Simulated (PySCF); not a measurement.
**First hyperpolarisability: SMILES NC=C=C=CC=S, C5H5NS**

Cartesian coordinates in Å; atom numbers follow the order of the lines, from 1:
```xyz
12

N     2.1971    0.8531    0.0691
C     1.9822   -0.4454   -0.1855
C     0.7315   -0.9491   -0.2509
C    -0.5112   -1.0846   -0.2426
C    -1.8570   -0.9784   -0.1823
C    -2.4391    0.2981    0.0914
S    -1.6741    1.7355    0.3589
H     3.1286    1.2378    0.1205
H     1.3869    1.4541    0.2132
H     2.8716   -1.0680   -0.3360
H    -2.5079   -1.8431   -0.3375
H    -3.5401    0.2913    0.1217
```

The calculation used quadratic response CAM-B3LYP/def2-TZVPD first hyperpolarisability, Taylor convention, gas phase in PySCF 2.14.0. Geometry: PBE0-D3(BJ)/def2-SVP.

What is the first hyperpolarisability, and how does it disperse?

In 10⁻³⁰ esu, Taylor convention; the vector part is βᵢ = ⅓ Σⱼ (βᵢⱼⱼ + βⱼᵢⱼ + βⱼⱼᵢ); β∥ is 3/5 of the vector part along the dipole, the dipole points from − to +:
| process | λ (nm) | β vector norm | β∥ | β HRS | depolarisation ratio |
| --- | --- | --- | --- | --- | --- |
| static β(0;0,0) | ∞ | 4.02 | 1.76 | 2.26 | 2.67 |
| second harmonic β(−2ω;ω,ω) | 1907 | 4.88 | 2.16 | 2.65 | 2.76 |
| Pockels β(−ω;ω,0) | 1907 | 4.28 | 1.88 | – | – |
| Pockels β(−ω;ω,0) | 1064 | 4.95 | 2.19 | – | – |

Second harmonics within 0.3 eV of the first excitation or beyond it are left out.

Which lowest excitations, dipole and polarisabilities go with it?

S1 2.16 eV (f = 0.000); S2 3.04 eV (f = 0.267); S3 3.99 eV (f = 0.000); dipole 4.71 D; isotropic α 113.3 au static, 114.7 au at 1907 nm, 118.4 au at 1064 nm, 119.8 au at 953.5 nm.

Run time: the PySCF run behind this (12 atoms in its input) took 36 s on one thread of AMD EPYC 9R45, with a peak memory of 1.2 GiB. The host was shared with other jobs, which can slow a run.
